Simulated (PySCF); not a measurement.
## Does the structure fit the spectrum?

A compound C$_{9}$H$_{8}$ gives the data below (simulated from a calculation) and was assigned the structure `C#C/C=C(\C#C)C(=C)C`.

13C{1H} NMR (computed): δ 146.0 (CH), 143.3 (CH), 85.5 (C), 73.6 (CH), 65.7 (CH, 2C), 46.0 (C), 36.9 (C), 14.4 (CH3).

1H NMR (500 MHz, computed): δ 6.22 (d, 1H), 5.96 (d, 1H), 4.20 (s, 2H), 1.35 (s, 1H), 1.20 (s, 3H).

- GIAO PBE0/pcSseg-1 shieldings
- structure optimised with GFN2-xTB
- code: PySCF 2.14.0 with density-fitted response routines
- a single conformation, rapidly exchanging positions averaged, gas phase, relativity neglected

Referencing at the same level of theory: 1H (σref 31.72) and 13C (σref 186.93) against TMS.

**Question.** Compare with the shifts computed for the proposed structure, pairing carbons in order of shift.

**Answer.** Numbering as in the mapped SMILES `[CH:1]#[C:2]/[CH:3]=[C:4](\[C:5]#[CH:6])[C:7](=[CH2:8])[CH3:9]`. Hydrogens are named by the atom that carries them.

| atom | computed for proposal | given list | difference |
| --- | --- | --- | --- |
| C7 | 147.0 | 146.0 | +1.0 |
| C4 | 142.7 | 143.3 | -0.6 |
| C8 | 128.8 | 85.5 | +43.3 |
| C3 | 121.3 | 73.6 | +47.7 |
| C1 | 100.7 | 65.7 | +35.0 |
| C6 | 97.4 | 65.7 | +31.7 |
| C2 | 87.2 | 46.0 | +41.2 |
| C5 | 84.6 | 36.9 | +47.7 |
| C9 | 21.6 | 14.4 | +7.2 |

The rms difference is 34.0 ppm and the largest +47.7 ppm at C3 (alkene CH). The proposal also would give 9 carbon signals, not 8. The carbon types in order of shift don't match either: C, C, CH2, CH, CH, CH, C, C, CH3 for the proposal against CH, CH, C, CH, CH, CH, C, C, CH3 in the data. The proposal doesn't fit.

**Question.** Which isomer fits?

**Answer.** `C#C[C@]12C=C[C@]3(C)[C@H]1[C@H]23`.

- Carbon types of the structure: 3 × C, 5 × CH, 1 × CH3, which accounts for all hydrogens.
- δC 146.0, 143.3: alkene CH; as expected for a trigonal carbon in a double bond.
- δC 85.5: alkyne carbon; the triple bond shields along its axis, which puts it between sp3 and sp2 carbons.
- δC 73.6: terminal alkyne carbon; sp carbons lie upfield of alkene carbons because the cylindrical π system leaves one tensor component strongly shielded.
- δC 65.7, 46.0, 36.9: three-membered-ring carbon.

The data come from this structure; uniqueness wasn't tested.

Shifts are as computed. Against solution values, carbons near 30 ppm lie about +3 ppm off and those near 130 ppm about +5 ppm. Of 1211 compounds with measured shifts, 218 miss one by over three times the rms of a fit or turn the order of signals round; such compounds aren't used in these exercises. No couplings were computed; multiplicities are counted from neighbouring protons, with m where these are inequivalent, close in shift, in a saturated or five-membered ring or joined by F or P, and br s for small geminal =CH2 splittings.

Timing: of two timed runs behind this (PBE0/pcSseg-1 NMR shielding; inputs of 17 atoms), the shorter took 26 s of wall time and the longer 30 s, on one thread (processor not recorded).
